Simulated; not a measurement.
Values are calculated unless marked as measured or tabulated.
Ac30+, 59 electrons, occupied as [Kr] 4d10 4f13. Level of theory: Dirac Kohn-Sham, PBE, spin-unpolarised, spherical densities, finite nucleus; open shells fill j = l - 1/2 first; Fermi nuclear charge, rms radius 5.6697 fm (a radial shooting solver on a logarithmic mesh with Libxc functionals).

Normalised radial functions P(r) = r R(r) (large component), r in bohr:

r           4s1/2   4f7/2
0.001905   0.3940  0.0000
0.002753   0.4721  0.0000
0.003977   0.5370  0.0000
0.005701   0.5609  0.0000
0.008237   0.5020  0.0001
0.0119     0.3069  0.0005
0.01706   -0.0451  0.0020
0.02465   -0.5095  0.0073
0.03561   -0.8394  0.0252
0.05104   -0.6481  0.0777
0.07375    0.2512  0.2185
0.1066     1.1745  0.5265
0.1527     0.7747  1.0238
0.2207    -1.0286  1.5668
0.3188    -2.0658  1.7412
0.457     -1.3061  1.3147
0.6603    -0.3156  0.5880
0.954     -0.0234  0.1230

4s1/2: eigenvalue -2049.3 eV, 3 radial nodes at r = 0.0164, 0.0678, 0.182 bohr, <r> = 0.334 bohr, 90 % of the charge inside 0.477 bohr. 4f7/2: eigenvalue -1116.4 eV, 0 radial nodes, <r> = 0.359 bohr, 90 % of the charge inside 0.549 bohr.

Cost: the calculation behind this took 0.13 s of wall time on one thread (processor not recorded).
